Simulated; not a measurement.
Q: Coulomb parameter of the 4d shell of the niobium ion Nb3+ in the model configuration [Kr] 4d1 5s1, as a second difference U = [E(n + 0.5) + E(n - 0.5) - 2 E(n)] / (0.5)^2 with all orbitals relaxed. "Bare": the charge of the atom changes with n. "Screened": the 5s shell takes up the change at fixed total charge, which measures U(4d,4d) + U(5s,5s) - 2 U(4d,5s). Calculated with a radial shooting solver on a logarithmic mesh with Libxc functionals: scalar-relativistic Kohn-Sham, BLYP, spin-unpolarised, spherical densities, point nucleus. Estimate both.

A: U(bare) = 12.563 eV, U(screened by 5s) = 1.563 eV, against the Slater integral F0(4d,4d) = 14.775 eV with frozen orbitals.

Time and hardware: 5 timed runs behind this took 0.15 s of wall time each, on one thread (processor not recorded).
